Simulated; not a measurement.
Question: The mean radii <r> (bohr) of the occupied orbitals of an atom or ion are listed with their occupations. All-electron calculation, scalar-relativistic Kohn-Sham, r2SCAN, spin-polarised, spherical densities, finite nucleus; meta-GGA in the generalised Kohn-Sham scheme; Fermi nuclear charge, rms radius of each element as measured or else 0.836 A^(1/3) + 0.57 fm. Program: a radial shooting solver on a logarithmic mesh with Libxc functionals.

| orbital | occ. | <r> |
|---|---|---|
| 1s | 2 | 0.009808 |
| 2s | 2 | 0.04118 |
| 2p | 6 | 0.04155 |
| 3s | 2 | 0.1075 |
| 3p | 6 | 0.1172 |
| 3d | 10 | 0.1083 |
| 4s | 2 | 0.2294 |
| 4p | 6 | 0.2574 |
| 4d | 10 | 0.2661 |
| 4f | 14 | 0.2528 |
| 5s | 2 | 0.4546 |
| 5p | 6 | 0.5252 |
| 5d | 10 | 0.5922 |
| 6s | 2 | 0.9309 |
| 5f | 14 | 0.7093 |
| 6p | 6 | 1.170 |
| 7s | 2 | 2.438 |
| 6d | 10 | 1.744 |

Name the element and its charge. Open shells, if any, are filled with parallel spins first.

Answer: Z = 112, copernicium, charge 0: Cn in [Rn] 5f14 6d10 7s2. The 1s radius gives Z: for a bare nucleus <r> = (2 gamma + 1)/(2Z) with gamma = sqrt(1 - (Z/c)^2), 0.009609 bohr for Z = 112, and screening makes it slightly larger (0.009808 here). The occupations add up to 112, and the charge is Z minus that.

The calculation behind this took 0.3 s on one thread (processor not recorded).
